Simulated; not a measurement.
Harmonic frequencies (cm⁻¹) at PBE0-D4/def2-TZVP from the program: 59, 118, 195, 302, 445, 599, 637, 751, 769, 825, 868, 898, 936, 950, 968, 1202, 2161, 2208, 2251, 2271, 3595.

Each molecule was computed in one conformer, which needn't be the lowest.

Task: Which molecule is it?
A. `F[SiH2]N[SiH2]`•
B. `[CH3][GeH][Br]`•
C. `[CH3][SnH][Br]`•
D. `[CH2]BC`•

Result: A.

Wall-clock times of runs on species here: PBE0-D4/def2-TZVP vibrational analysis (4 runs), 37 s to 2.8 min each. They ran on 2 to 4 threads of various AMD EPYC and Arm Neoverse processors (where recorded). Some shared hosts; development build.
